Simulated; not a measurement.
## Cost against result

Saddle point of C$_{2}$H$_{10}$OSi, singlet (C₂H₈Si (C[SiH2]C) + H₂O → C₂H₈OSi (C[SiH](C)O) + H₂; bonds formed: Si1–O7, H2–H6; bonds broken: Si1–H2, H6–O7), PBE0-D4/def2-TZVP structure:

Si1  (-0.110, 0.169, 0.207)
H2  (1.502, -0.359, -0.308)
C3  (-0.558, -1.544, 0.798)
C4  (-0.471, 0.633, -1.574)
H5  (-1.100, 1.054, 0.934)
H6  (1.799, 0.465, 0.471)
O7  (1.245, 1.024, 1.242)
H8  (-1.644, -1.654, 0.857)
H9  (-0.155, -1.698, 1.802)
H10  (-0.148, -2.318, 0.148)
H11  (-1.546, 0.772, -1.721)
H12  (0.015, 1.584, -1.817)
H13  (-0.096, -0.116, -2.274)
H14  (1.267, 1.989, 1.234)
(Å)

Barriers are electronic and count from the start structure reached by relaxing down the imaginary mode.

Computed with an electronic-structure code (basis: as named in each row); correlated methods freeze the cores. B3LYP uses VWN-RPA correlation. Extrapolation: Hartree–Fock as exp(−7.88 √X), correlation as X^−2.97.

Times are rough, for one single point on 8 threads of a shared host (Intel Xeon).

The estimate by CCSD(T) at an estimated basis limit (MP2 extrapolated from triple and quadruple zeta, plus CCSD(T) − MP2 in triple zeta) is 171.6 kJ/mol.

```json
{"method": "HF", "basis": "STO-3G", "time (s)": "under 1", "barrier (kJ/mol)": "313.0", "method less estimate": "141.4"}
{"method": "PBE-D4", "basis": "STO-3G", "time (s)": "under 1", "barrier (kJ/mol)": "122.4", "method less estimate": "-49.2"}
{"method": "SPW92", "basis": "def2-SVP", "time (s)": "under 1", "barrier (kJ/mol)": "97.6", "method less estimate": "-74.0"}
{"method": "B3LYP-D4", "basis": "6-31G", "time (s)": "under 1", "barrier (kJ/mol)": "178.2", "method less estimate": "6.6"}
{"method": "PBE-D4", "basis": "def2-SVP", "time (s)": "1", "barrier (kJ/mol)": "133.8", "method less estimate": "-37.8"}
{"method": "PBE0-D4", "basis": "def2-SVP", "time (s)": "1", "barrier (kJ/mol)": "152.7", "method less estimate": "-18.9"}
{"method": "SPW92", "basis": "def2-TZVPP", "time (s)": "2", "barrier (kJ/mol)": "106.5", "method less estimate": "-65.1"}
{"method": "BLYP-D4", "basis": "def2-TZVPP", "time (s)": "3", "barrier (kJ/mol)": "156.0", "method less estimate": "-15.6"}
{"method": "PBE-D4", "basis": "def2-TZVPP", "time (s)": "3", "barrier (kJ/mol)": "140.6", "method less estimate": "-31.0"}
{"method": "wB97M-V", "basis": "def2-SVP", "time (s)": "3", "barrier (kJ/mol)": "155.4", "method less estimate": "-16.2"}
{"method": "BHLYP-D4", "basis": "def2-TZVPP", "time (s)": "3", "barrier (kJ/mol)": "182.5", "method less estimate": "10.9"}
{"method": "B3LYP-D4", "basis": "def2-TZVPP", "time (s)": "4", "barrier (kJ/mol)": "166.0", "method less estimate": "-5.6"}
{"method": "PBE0-D4", "basis": "def2-TZVPP", "time (s)": "4", "barrier (kJ/mol)": "155.1", "method less estimate": "-16.5"}
{"method": "r2SCAN-D4", "basis": "def2-TZVPP", "time (s)": "4", "barrier (kJ/mol)": "150.0", "method less estimate": "-21.6"}
{"method": "CAM-B3LYP-D4", "basis": "def2-TZVPP", "time (s)": "4", "barrier (kJ/mol)": "166.7", "method less estimate": "-4.9"}
{"method": "CCSD(T)", "basis": "def2-SVP", "time (s)": "4", "barrier (kJ/mol)": "184.9", "method less estimate": "13.3"}
{"method": "r2SCAN0-D4", "basis": "def2-TZVPP", "time (s)": "5", "barrier (kJ/mol)": "160.1", "method less estimate": "-11.5"}
{"method": "RPA on PBE", "basis": "def2-TZVPP", "time (s)": "7", "barrier (kJ/mol)": "175.1", "method less estimate": "3.5"}
{"method": "B97M-V", "basis": "def2-TZVPP", "time (s)": "8", "barrier (kJ/mol)": "157.8", "method less estimate": "-13.8"}
{"method": "B2PLYP", "basis": "def2-TZVPP", "time (s)": "8", "barrier (kJ/mol)": "171.4", "method less estimate": "-0.2"}
{"method": "PBE-QIDH", "basis": "def2-TZVPP", "time (s)": "8", "barrier (kJ/mol)": "165.7", "method less estimate": "-5.9"}
{"method": "wB97X-V", "basis": "def2-TZVPP", "time (s)": "8", "barrier (kJ/mol)": "168.1", "method less estimate": "-3.6"}
{"method": "wB97M-V", "basis": "def2-TZVPP", "time (s)": "8", "barrier (kJ/mol)": "162.2", "method less estimate": "-9.4"}
{"method": "MP2", "basis": "def2-QZVPP", "time (s)": "26", "barrier (kJ/mol)": "166.0", "method less estimate": "-5.6"}
{"method": "CCSD(T)", "basis": "def2-TZVPP", "time (s)": "110", "barrier (kJ/mol)": "173.8", "method less estimate": "2.2"}
```

All methods are single points on the PBE0-D4 structures.

No T1 diagnostic of these runs exceeds 0.011.
